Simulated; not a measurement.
Frontier orbitals of CH6BNS, SMILES `BNCS`.

```xyz
10

B    -1.5434   -0.5871   -0.4976
N    -0.5653    0.0433    0.2569
C     0.8484   -0.1818    0.1678
S     1.8153    1.2142   -0.4882
H    -1.2078   -1.4144   -1.2958
H    -2.6880   -0.2908   -0.3214
H    -0.8253    0.7595    0.9183
H     1.0233   -1.0032   -0.5266
H     1.2733   -0.4596    1.1340
H     1.8695    1.9199    0.6525
```

The species carries charge 0 and has multiplicity 1. The geometry is a stationary point of PBE0-D4/def2-TZVP. It is one conformer, not always the lowest. Basis def2-TZVPP, the Gaussian-basis code of the program.

Orbital energies of one run (eV). Highest occupied ones, from the top: -9.43, -10.39, -11.53, -12.49, -13.10, -14.07, -15.43, -16.32, -18.13, -20.80, -24.13, -28.41, -163.77, -163.91. Empty: 1.67, 1.87, 2.83, 3.06, 3.58, 3.86.

Q: Which functional gave them?
A. B97M-V
B. CAM-B3LYP
C. B3LYP
D. ωB97M-V

A: D. HOMO energies: ωB97M-V -9.43, B3LYP -6.94, B97M-V -6.30, CAM-B3LYP -8.54 eV.

B3LYP here is the variant with VWN-RPA as its local correlation; programs differ in this.

Wall times of runs on this molecule (10 atoms): PBE0-D4/def2-TZVPP single point, 4.1 s; B97M-V/def2-TZVPP single point, 13 s; PBE0-D4/def2-TZVP relaxation, 46 s; PBE0-D4/def2-TZVP vibrational analysis, 2.9 min. They ran on 2 threads of Intel Xeon Platinum 8375C. The hosts were shared, so the times are rough. The program was a development build.
